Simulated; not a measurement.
Results of a calculation; reference values are marked as such.
Lr V, 99 electrons, occupied as [Xe] 4f14 5d10 5f14 6s1 6p6 (not the ground configuration). Level of theory: scalar-relativistic Kohn-Sham, BLYP, spin-polarised, spherical densities, finite nucleus; open shells are filled with parallel spins first (spin-orbit coupling, left out, can overturn this in heavy ions); Fermi nuclear charge, rms radius 5.95 fm (estimated from 0.836 A^(1/3) + 0.57 fm) (a radial shooting solver on a logarithmic mesh with Libxc functionals).

Radial electron density D(r) = 4 pi r^2 rho(r):

r (bohr)   D(r) (e/bohr)   spin D(r)
0.0004863          17.32     0.00457
0.0005617          20.74     0.00544
0.0006486          24.74     0.00646
0.0007491          29.40     0.00762
0.0008721          35.13     0.00903
0.001007           41.39      0.0105
0.001163           48.53      0.0122
0.001343           56.59      0.0141
0.001551           65.58      0.0160
0.001792           75.44      0.0181
0.002086           86.70      0.0202
0.002409           97.96      0.0221
0.002782           109.5      0.0238
0.003213           120.9      0.0250
0.00371            131.7      0.0256
0.004285           141.1      0.0253
0.004988           149.0      0.0238
0.005761           153.7      0.0211
0.006653           155.4      0.0172
0.007684           153.9      0.0124
0.008874           149.5     0.00733
0.01025            143.5     0.00290
0.01184            137.5    0.000462
0.01378            133.8     0.00167
0.01591            135.2     0.00760
0.01838            143.3      0.0183
0.02122            157.9      0.0323
0.02451            176.8      0.0459
0.02831            195.3      0.0538
0.03295            207.9      0.0503
0.03806            208.6      0.0345
0.04395            197.8      0.0126
0.05076            181.0    -0.00230
0.05862            168.1     0.00467
0.0677             167.9      0.0380
0.07882            182.6      0.0832
0.09102            200.3       0.101
0.1051             205.8      0.0702
0.1214             190.3      0.0130
0.1402             161.4    -0.00827
0.1619             138.6      0.0513
0.1885             137.0       0.154
0.2177             150.2       0.173
0.2514             155.5      0.0769
0.2904             137.8    -0.00735
0.3353             103.4      0.0819
0.3873             72.49       0.301
0.4473             58.36       0.392
0.5207             57.53       0.190
0.6013             57.47     -0.0419
0.6945             51.27      0.0676
0.802              40.83       0.570
0.9262             30.67        1.12
1.07               22.84        1.35
1.245              16.55        1.14
1.438              11.52       0.729
1.661              7.198       0.353
1.918              3.882       0.124
2.215              1.756      0.0275
2.558             0.6498    0.000891
2.978             0.1780    -0.00198
3.44             0.03965   -0.000833
3.972           0.006412   -0.000190
4.588          0.0007292  -0.0000275

D(r) has 5 maxima, at r = 0.00665, 0.0357, 0.102, 0.244, 0.564 bohr, and minima at 0.0143, 0.0630, 0.175, 0.485 bohr, inside which lie 1.81, 10.64, 30.21, 63.05 electrons.

The calculation behind this took 0.5 s on one thread (processor not recorded).
